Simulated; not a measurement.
Reactions of H6SSiSn, SMILES `[SiH3][SnH2][SH]`.

Isolated molecules relaxed with PBE0-D4/def2-TZVP; ΔE leaves out vibrations. CCSD(T)/CBS adds triple-zeta CCSD(T) − MP2 to the extrapolated MP2 energy (def2 sets, frozen cores). This one scheme is used for every species. Double bonds are as drawn, so ΔE can hold a change between cis and trans. Elements past krypton have def2 core potentials. For Br, Ga, I, Se, Sn outer-core shells are correlated without core-valence functions, which leaves a few kJ/mol of doubt a bond. Scalar relativity is left out up to krypton. One conformer a species, not always the lowest.

| reaction | MP2/CBS(def2) (kcal/mol) |
| --- | --- |
| `[SiH3][SnH2][SH]` + `F/C=C\I` → `[F][SnH2][SH]` + `[SiH3]/C=C/I` | -30.8 |
| `[SiH3][SnH2][SH]` + `CCBO` → `CCBO[SiH3]` + `[SH][SnH3]` | -12.5 |
| `[SiH3][SnH2][SH]` + H₂Se → `[SH][SnH2][SeH]` + SiH₄ | -14.7 |
| `[SiH3][SnH2][SH]` + `C[O][Ga]([OH])[Br]` → `C[O][Ga]([Br])[O][SiH3]` + `[SH][SnH3]` | -15.6 |
| `[SiH3][SnH2][SH]` + `B/C=C/O` → `[OH][SnH2][SH]` + `B/C=C/[SiH3]` | -6.2 |
| `[SiH3][SnH2][SH]` + `O[SiH2]SC[SiH3]` → `O[SiH2]S[SiH3]` + `[SiH3][CH2][SnH2][SH]` | -24.5 |
| `[SiH3][SnH2][SH]` + `CC[SeH]` → `[SH][SnH2][SeH]` + `CC[SiH3]` | -21.8 |
| `[SiH3][SnH2][SH]` + `OCF` → `FCO[SiH3]` + `[SH][SnH3]` | -11.6 |
| `[SiH3][SnH2][SH]` + `C=CSC[SiH3]` → `[SiH3][CH2][SnH2][SH]` + `C=CS[SiH3]` | -18.6 |
| `[SiH3][SnH2][SH]` + `CF` → `F[CH2][SnH2][SiH3]` + H₂S | 24.6 |

(1) Give the CCSD(T)/CBS values in the same order. (Estimate.)

Largest T1 diagnostic: 0.013, for `B/C=C/O`.

## Answers

(1) The program gave: -28.4, -12.3, -13.2, -15.5, -5.4, -22.5, -20.7, -11.4, -17.1, 23.3 kcal/mol.

Wall times of runs on species here (3 to 14 atoms): PBE0-D4/def2-TZVP relaxation (27 runs), 0.6 s to 2.4 min each on 2 to 4 threads, plus one NVIDIA H100 GPU for 2 of the runs; PBE0-D4/def2-TZVP vibrational analysis (18 runs), 2.9 s to 9.2 min each on 2 to 4 threads, plus one NVIDIA H100 GPU for one of the runs. They ran on various AMD EPYC, Arm Neoverse and Intel Xeon processors (where recorded). Some hosts and some GPUs were shared with other jobs. The program was a development build.
